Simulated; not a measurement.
Calculated with a radial shooting solver on a logarithmic mesh with Libxc functionals: scalar-relativistic Kohn-Sham, exchange-only LDA, spin-unpolarised, spherical densities, finite nucleus; Fermi nuclear charge, rms radius of each element as measured or else 0.836 A^(1/3) + 0.57 fm. Response by self-consistent Sternheimer equations with the Hartree and adiabatic exchange-only LDA kernel, the relativistic mass of each level held fixed and spin-orbit coupling left out. For heavy and open-shell atoms this level of theory can miss by tens of per cent. Estimate the static dipole polarisabilities of Th2+ ([Rn] 5f1 6d1) and Th+ ([Rn] 6d1 7s2) and the C6 coefficients of the three pairs.

Answer. alpha = 31.47 and 85.84 bohr^3; C6 = 202.4 (Th2+-Th2+), 472.8 (Th2+-Th+), 1231 (Th+-Th+) hartree bohr^6.

Cost: two timed runs behind this took 1.3 s of wall time each, on one thread (processor not recorded).
